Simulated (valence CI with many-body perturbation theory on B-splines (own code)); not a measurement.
**Forbidden lines of Fm58+**

Method: relativistic CI+MBPT: six valence electrons over a frozen Dirac-Fock core [Kr], a basis of 7 s, 7 p, 8 d, 6 f, 4 g, 1 h functions for each j, with the one-electron correlation potential Σ1 (screened to all orders), the two-electron term Σ2, the three-electron term Σ3, Breit, model QED; selected single and double excitations, second order for the rest, scaled by the run's own slope (own B-spline code, finite nucleus).

No measured spectrum was set against this ion. As an estimate, large intervals hold to a few tenths of a per cent, small ones and those within an open d or f shell to about a per cent. Among the levels kept, up to 690 cm⁻¹ of a level comes from second order outside the variational space, and about a tenth of that is noise between levels of different J, which matters for small intervals. The list stops below the first excitations out of the core. Only levels of the ground parity were solved; by the run's estimate the other parity begins above the list, which can be wrong where configurations are misplaced.

Lines 51 to 88 of 88 in falling wavelength, among levels below 212.17 eV, chosen from the decays that carry over 1 % of a level's rate. Wavelengths and rates use the calculated energies. Electric multipoles are in the length gauge with retardation, E1 and E2 with the static RPA response of the core. M1 uses the relativistic operator with retardation. S is in atomic units (e²a₀⁴ for E2 and M2, e²a₀⁶ for E3), for M1 in squared Bohr magnetons. Weak lines are less certain than strong ones. Lines between different terms over intervals too small for the method are left out, as are lines whose strength nearly cancels. The highest levels of a list are the least certain.

Levels are named by their leading jj configuration (3d3/2^4 stands for four electrons in 3d with j = 3/2), which in mixed levels can hold well under half, so a name can repeat and another be missing. Letters in brackets count levels of one name in rising energy.

| λ vac (Å) | Upper | Lower | Type | A (s⁻¹) | S (a.u.) |
| --- | --- | --- | --- | --- | --- |
| 138.9 | (4d3/2^2 4d5/2^4) J=4 [a] | (4d3/2^3 4d5/2^3) J=4 [a] | M1 | 8.92e+06 | 7.98e+00 |
| 138.8 | (4d3/2^2 4d5/2^4) J=6 | (4d3/2^3 4d5/2^3) J=5 | M1 | 1.15e+06 | 1.48e+00 |
| 138.5 | (4d3/2^2 4d5/2^4) J=4 [c] | (4d3/2^3 4d5/2^3) J=3 [c] | M1 | 2.64e+06 | 2.34e+00 |
| 138.2 | (4d3/2^2 4d5/2^4) J=2 [b] | (4d3/2^3 4d5/2^3) J=2 [a] | M1 | 3.04e+06 | 1.49e+00 |
| 137.7 | (4d3/2^2 4d5/2^4) J=4 [c] | (4d3/2^3 4d5/2^3) J=4 [b] | M1 | 2.00e+06 | 1.74e+00 |
| 137.0 | (4d3/2^2 4d5/2^4) J=3 [a] | (4d3/2^3 4d5/2^3) J=4 [a] | M1 | 3.68e+06 | 2.46e+00 |
| 136.4 | (4d3/2^2 4d5/2^4) J=3 [a] | (4d3/2^3 4d5/2^3) J=3 [a] | M1 | 4.42e+06 | 2.91e+00 |
| 134.7 | (4d3/2^2 4d5/2^4) J=5 | (4d3/2^3 4d5/2^3) J=4 [a] | M1 | 3.94e+05 | 3.92e-01 |
| 133.4 | (4d3/2^3 4d5/2^3) J=0 | (4d3/2^4 4d5/2^2) J=2 | E2 | 3.36e+04 | 1.27e-03 |
| 133.1 | (4d3/2^2 4d5/2^4) J=4 [b] | (4d3/2^3 4d5/2^3) J=5 | M1 | 3.62e+06 | 2.85e+00 |
| 133.1 | (4d3/2^3 4d5/2^3) J=3 [b] | (4d3/2^4 4d5/2^2) J=4 | M1 | 1.70e+06 | 1.04e+00 |
| 132.6 | (4d3/2^2 4d5/2^4) J=1 | (4d3/2^3 4d5/2^3) J=1 [a] | M1 | 3.29e+06 | 8.53e-01 |
| 129.6 | (4d3/2^2 4d5/2^4) J=2 [c] | (4d3/2^3 4d5/2^3) J=3 [b] | M1 | 3.26e+05 | 1.31e-01 |
| 129.3 | (4d3/2^2 4d5/2^4) J=3 [b] | (4d3/2^3 4d5/2^3) J=4 [a] | M1 | 5.34e+05 | 3.00e-01 |
| 128.9 | (4d3/2^2 4d5/2^4) J=2 [b] | (4d3/2^3 4d5/2^3) J=1 [a] | M1 | 1.45e+05 | 5.77e-02 |
| 128.3 | (4d3/2^3 4d5/2^3) J=1 [b] | (4d3/2^4 4d5/2^2) J=2 | M1 | 1.91e+05 | 4.50e-02 |
| 128.1 | (4d3/2^2 4d5/2^4) J=2 [c] | (4d3/2^3 4d5/2^3) J=2 [a] | M1 | 4.20e+05 | 1.64e-01 |
| 127.7 | (4d3/2^3 4d5/2^3) J=4 [b] | (4d3/2^4 4d5/2^2) J=2 | E2 | 1.55e+03 | 4.24e-04 |
| 127.0 | (4d3/2^3 4d5/2^3) J=3 [c] | (4d3/2^4 4d5/2^2) J=2 | M1 | 8.21e+05 | 4.37e-01 |
| 127.0 | (4d3/2^3 4d5/2^3) J=2 [b] | (4d3/2^4 4d5/2^2) J=2 | M1 | 4.78e+05 | 1.81e-01 |
| 125.9 | (4d3/2^2 4d5/2^4) J=4 [b] | (4d3/2^3 4d5/2^3) J=3 [a] | M1 | 4.62e+05 | 3.07e-01 |
| 125.8 | (4d3/2^2 4d5/2^4) J=4 [c] | (4d3/2^3 4d5/2^3) J=3 [b] | M1 | 8.28e+04 | 5.50e-02 |
| 125.6 | (4d3/2^2 4d5/2^4) J=2 [d] | (4d3/2^3 4d5/2^3) J=2 [b] | M1 | 3.06e+05 | 1.12e-01 |
| 125.5 | (4d3/2^2 4d5/2^4) J=2 [d] | (4d3/2^3 4d5/2^3) J=3 [c] | M1 | 1.35e+06 | 4.93e-01 |
| 125.1 | (4d3/2^2 4d5/2^4) J=2 [b] | (4d3/2^3 4d5/2^3) J=3 [a] | M1 | 7.66e+05 | 2.78e-01 |
| 124.3 | (4d3/2^2 4d5/2^4) J=2 [d] | (4d3/2^3 4d5/2^3) J=1 [b] | M1 | 1.53e+06 | 5.45e-01 |
| 122.0 | (4d3/2^3 4d5/2^3) J=4 [b] | (4d3/2^4 4d5/2^2) J=4 | M1 | 8.66e+04 | 5.24e-02 |
| 122.0 | (4d3/2^3 4d5/2^3) J=4 [b] | (4d3/2^4 4d5/2^2) J=4 | E2 | 7.68e+03 | 1.67e-03 |
| 121.3 | (4d3/2^3 4d5/2^3) J=3 [c] | (4d3/2^4 4d5/2^2) J=4 | M1 | 6.66e+05 | 3.09e-01 |
| 121.2 | (4d3/2^3 4d5/2^3) J=2 [b] | (4d3/2^4 4d5/2^2) J=4 | E2 | 1.56e+04 | 1.82e-03 |
| 116.8 | (4d3/2^2 4d5/2^4) J=2 [c] | (4d3/2^3 4d5/2^3) J=3 [a] | M1 | 7.01e+05 | 2.07e-01 |
| 115.0 | (4d3/2^2 4d5/2^4) J=2 [d] | (4d3/2^3 4d5/2^3) J=3 [b] | M1 | 1.02e+06 | 2.86e-01 |
| 114.1 | (4d3/2^2 4d5/2^4) J=4 [c] | (4d3/2^3 4d5/2^3) J=4 [a] | M1 | 5.82e+05 | 2.89e-01 |
| 113.8 | (4d3/2^2 4d5/2^4) J=2 [d] | (4d3/2^3 4d5/2^3) J=2 [a] | M1 | 3.30e+05 | 9.02e-02 |
| 113.7 | (4d3/2^2 4d5/2^4) J=4 [c] | (4d3/2^3 4d5/2^3) J=3 [a] | M1 | 3.94e+05 | 1.93e-01 |
| 112.3 | (4d3/2^2 4d5/2^4) J=0 [b] | (4d3/2^3 4d5/2^3) J=1 [b] | M1 | 6.04e+06 | 3.17e-01 |
| 107.5 | (4d3/2^2 4d5/2^4) J=2 [d] | (4d3/2^3 4d5/2^3) J=1 [a] | M1 | 2.41e+05 | 5.54e-02 |
| 98.39 | (4d3/2^2 4d5/2^4) J=0 [b] | (4d3/2^3 4d5/2^3) J=1 [a] | M1 | 1.08e+05 | 3.83e-03 |

Run time: the run behind this took 18 min of wall time on one thread of Intel Xeon at 2.3 GHz. The host was shared, so the time is rough.
